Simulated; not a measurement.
Species: Se+. Configuration: [Ar] 3d10 4s2 4p2.5 5s0.5 (fractional occupations, a model configuration). Calculated with a radial shooting solver on a logarithmic mesh with Libxc functionals: Dirac Kohn-Sham, PBE, spin-unpolarised, spherical densities, finite nucleus; open shells are shared between the two j in proportion to 2j + 1; Fermi nuclear charge, rms radius 4.14 fm.

Spin-orbit splittings of the eigenvalues, e(l+1/2) - e(l-1/2), with zeta = 2 splitting/(2l+1) and mean radii in bohr:

2p: occ. 6; splitting (eV) 41.76; zeta (eV) 27.84; <r> j=l-1/2 0.1685; <r> j=l+1/2 0.1723
3p: occ. 6; splitting (eV) 5.875; zeta (eV) 3.916; <r> j=l-1/2 0.5823; <r> j=l+1/2 0.5928
3d: occ. 10; splitting (eV) 0.8961; zeta (eV) 0.3585; <r> j=l-1/2 0.6269; <r> j=l+1/2 0.6312
4p: occ. 2.5; splitting (eV) 0.4703; zeta (eV) 0.3136; <r> j=l-1/2 2.046; <r> j=l+1/2 2.081

Time and hardware: the calculation behind this took 0.14 s on one thread (processor not recorded).
